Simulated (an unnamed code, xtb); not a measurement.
Final energies of [ZnCl2]+, multiplicity 2 in kcal/mol relative to the start "all coordinates scaled by 1.25", each level at its own relaxed geometry (xtb for GFN2-xTB, else the unnamed code in def2-TZVP; the unnamed code runs unrestricted). Saddle points were followed down their imaginary modes. A star marks a level that ends at another structure (bonds, symmetry or shape) than r2SCAN. An optimiser finds the nearest stationary point, so a lower structure may exist.

GFN2-xTB has no spin polarisation.

The structure taken as zero, at r2SCAN/def2-TZVP:

```xyz
3

Zn     0.0000     0.0000     0.0000
Cl     1.4945     0.3715    -1.4329
Cl    -1.4945    -0.3715     1.4329
```
Charge +1, spin multiplicity 2.

```csv
start,ends at r2SCAN as,GFN2-xTB,PBE,r2SCAN
all coordinates scaled by 1.25,same bonds (D∞h),0.0,0.0,0.0
positions of Zn1 and Cl3 exchanged,"lost Zn–Cl; formed Cl–Cl (bonds: 1 Cl–Cl, 1 Cl–Zn) (Cs)",-1.8*,31.8,(withheld)
```

### Question
Estimate the withheld r2SCAN energies.

### Answer

- positions of Zn1 and Cl3 exchanged, r2SCAN: 35.4

* positions of Zn1 and Cl3 exchanged, GFN2-xTB: lost Zn–Cl; formed Cl–Cl (bonds: 1 Cl–Cl, 1 Cl–Zn) (Cs); against r2SCAN: Cl–Zn 2.53 against 2.49 Å; sorted bond angles differing by up to 30°, perhaps another electronic state.

The multiplicity was held at 2; other spin states were not compared, and one may lie lower.
